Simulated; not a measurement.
Reactions of C$_{5}$H$_{12}$O$_{2}$, SMILES `CCCC(O)CO`.

Computed with an electronic-structure code on PBE0-D4/def2-TZVP structures; ΔE is electronic, products minus reactants. CCSD(T)/CBS adds triple-zeta CCSD(T) − MP2 to the extrapolated MP2 energy (def2 sets, frozen cores). This one scheme is used for every species, atoms too. For atomizations the MP2-based limit and the directly extrapolated one differ by several kJ/mol either way, and by 10 to 25 for some Ge, Se and Sn compounds, so smaller differences from it don't rank the levels. Functionals use def2-TZVPP. Open shells (•) are unrestricted, without spin–orbit coupling. Spin–orbit coupling would lower the free atoms: a little for C, O. Each species was taken in one conformer, which may not be the lowest.

```csv
reaction,B2PLYP (kcal/mol),PBE-D4 (kcal/mol),r2SCAN-D4 (kcal/mol),CCSD(T)/CBS(def2) (kcal/mol)
`CCCC(O)CO` + `CCC` → `CCCC(O)CCC` + CH₃OH,5.2,5.0,5.3,4.3
`CCCC(O)CO` + `[OH][AlH2]` → `CC[O][AlH2]` + `CC(O)CO`,8.1,8.9,8.9,10.5
`CCCC(O)CO` + H₂ → `OCCO` + `CCC`,-13.7,-11.3,-11.1,-10.6
`CCCC(O)CO` + H₂O → `OCC(O)O` + `CCC`,-1.8,-1.1,-1.5,1.7
`CCCC(O)CO` + H₂ → `CC(O)CO` + `CC`,-17.8,-15.0,-15.5,-15.1
`CCCC(O)CO` + H₂ → `CCCCO` + CH₃OH,-9.2,-6.5,-6.1,-6.6
`CCCC(O)CO` + H–F → `OCC(O)CF` + `CC`,7.3,8.6,7.8,11.7
`CCCC(O)CO` + H₂ → `CCCC(C)O` + H₂O,-24.4,-22.3,-22.6,-24.9
`CCCC(O)CO` + `CCC#CCCC` → `CCCC#CCCCC` + `CC(O)CO`,-1.6,-1.4,-1.5,-1.8
`CCCC(O)CO` → 5 C• + 12 H• + 2 O•,1775.7,1832.5,1797.7,1796.6
```

Largest T1 diagnostic: 0.012, for `[OH][AlH2]`.

Wall times of runs on species here (2 to 25 atoms): PBE-D4/def2-TZVPP single point (18 runs), 0.1 to 6.5 s each on 2 to 4 threads, plus one NVIDIA H100 GPU for 6 of the runs; PBE0-D4/def2-TZVP vibrational analysis (10 runs), 0.15 s to 3.7 min each on 2 to 4 threads. They ran on various AMD EPYC and Arm Neoverse processors (where recorded). Some hosts and some GPUs were shared, so the times are rough. The program was a development build.
